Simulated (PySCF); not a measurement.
The isolated species `CC(C)=O->B(Cl)(Cl)Cl` (B(OCMe2)Cl3) is ionised with synchrotron light (hν = 3100.0 eV). Calculated photoelectron kinetic energies of its computed core levels, recoil neglected:

```csv
line,kinetic energy (eV)
1,2901.10
2,2894.60
3,2892.95
4,2807.47
5,2559.52
6,272.03
```

Computed, not measured: delta-SCF UKS SCAN, pcX-2 on the ionised atom, pcseg-1 elsewhere, spin-free X2C (PySCF).

Question: Which element, shell and site does each line come from? Bonds: B1–O2, B1–Cl12, B1–Cl13, B1–Cl14, O2–C3, C3–C4, C3–C5. Hydrogens: H6, H7, H8 on C4; H9, H10, H11 on C5.

Answer: Against the vacuum level, binding energy = hν − kinetic energy.

```tsv
line	binding energy (eV)	level	atoms	environment
1	198.90	B 1s	B1	boron bonded to 3 Cl and O
2	205.40	Cl 2p3/2	Cl12/Cl13/Cl14	chlorine bonded to B
3	207.05	Cl 2p1/2	Cl12/Cl13/Cl14	chlorine bonded to B
4	292.53	C 1s	C4/C5	carbon bonded to C and 3 H
5	540.48	O 1s	O2	oxygen bonded to B and C
6	2827.97	Cl 1s	Cl12/Cl13/Cl14	chlorine bonded to B
```

Question: Where does line 5 move with hν = 1486.6 eV?

Answer: To 1486.6 − 540.48 = 946.12 eV; every photoline shifts by the change in photon energy, -1613.4 eV.

Question: Which effective nuclear charge Zeff reproduces each element's mean 1s value in the hydrogen-like formula E = 13.606 eV × Zeff²?

Answer: B (Z = 5): mean 198.9 eV, Zeff = 3.82, Z − Zeff = 1.18; C (Z = 6): mean 292.5 eV, Zeff = 4.64, Z − Zeff = 1.36; O (Z = 8): mean 540.5 eV, Zeff = 6.30, Z − Zeff = 1.70; Cl (Z = 17): mean 2828.0 eV, Zeff = 14.42, Z − Zeff = 2.58. Means run over the listed sites, weighted by atom count.

Other core shells, valence and Auger electrons aren't listed. One atom of each set of topologically equivalent atoms was ionised and stands for the set; in this conformer not all members are related by symmetry, and their own values weren't computed. The list is incomplete; no value stands for C 1s of C3 (hole states with ⟨S²⟩ of 1 or more are left out). Spin–orbit coupling isn't in the SCF: each 2p doublet comes from a relaxed spin-free hole plus a matrix of the shell (mean-field spin–orbit coupling and the ground-state 2p splitting), with 2p3/2 averaged over its two sublevels. 2p1/2 minus 2p3/2 (ligand field included): Cl 1.65 eV. The structure is a single PBE0-D3(BJ)/def2-SVP conformer in the gas phase; no vibrational or solvent corrections.

The PySCF run behind this (14 atoms in its input) took 2.3 min of wall time on one thread of AMD EPYC, with a peak memory of 0.75 GiB. The host was shared with other jobs.
